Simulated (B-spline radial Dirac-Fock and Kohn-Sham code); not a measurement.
**X-ray scattering factor of Md⁷²⁺**

System: Md⁷²⁺, configuration [Ar] 3d10 4s1.

Input file task.json (cfg lists n, l and occupation; rrms is the nuclear radius in fm):

```json
{"items": [{
  "Z": 101,
  "q": 72,
  "cfg": [[1, 0, 2], [2, 0, 2], [2, 1, 6], [3, 0, 2], [3, 1, 6], [3, 2, 10], [4, 0, 1]],
  "A": 258,
  "rrms": 5.8921,
  "do": ["scatter"],
  "s": [0.0, 0.06, 0.07, 0.09, 0.11, 0.13, 0.17, 0.21, 0.25, 0.32, 0.39, 0.49, 0.61, 0.75, 0.94, 1.17, 1.45, 1.8, 2.23, 2.78, 3.45, 4.28, 5.32],
  "pz": [0, 0.1, 0.14, 0.21, 0.3, 0.44, 0.63, 0.91, 1.3, 1.9, 2.8, 4.0, 5.8, 8.4, 12.0, 17.0, 25.0, 37.0, 53.0, 76.0, 110.0],
  "hv_scatter": [1000, 2000, 5000, 8047.8, 10000, 50000, 100000, 500000]
}]}
```

Launch: `python xray_run.py task.json out`

The computed values come from a radial atomic solver: Dirac-Fock orbitals of the configuration average with a finite nucleus. f₀ is the Fourier transform of the spherical electron density, S the Waller-Hartree incoherent function, and s = sin θ/λ.

```csv
s (Å⁻¹),f₀,S
0,29.000,0.000
0.06,28.989,0.011
0.07,28.985,0.015
0.09,28.976,0.025
0.11,28.964,0.037
0.13,28.949,0.052
0.17,28.913,0.088
0.21,28.868,0.134
0.25,28.813,0.189
0.32,28.695,0.307
0.39,28.548,0.452
0.49,28.292,0.702
0.61,27.915,1.061
0.75,27.386,1.551
0.94,26.530,2.308
1.17,25.318,3.323
1.45,23.652,4.634
1.8,21.407,6.312
2.23,18.612,8.351
2.78,15.282,10.800
3.45,11.906,13.393
4.28,8.904,16.025
5.32,6.690,18.654
```

f₀ starts at the number of electrons, 29, and has fallen to half at s ≈ 2.94 Å⁻¹. The sum of ⟨r²⟩ over the electrons is 0.4082 bohr².
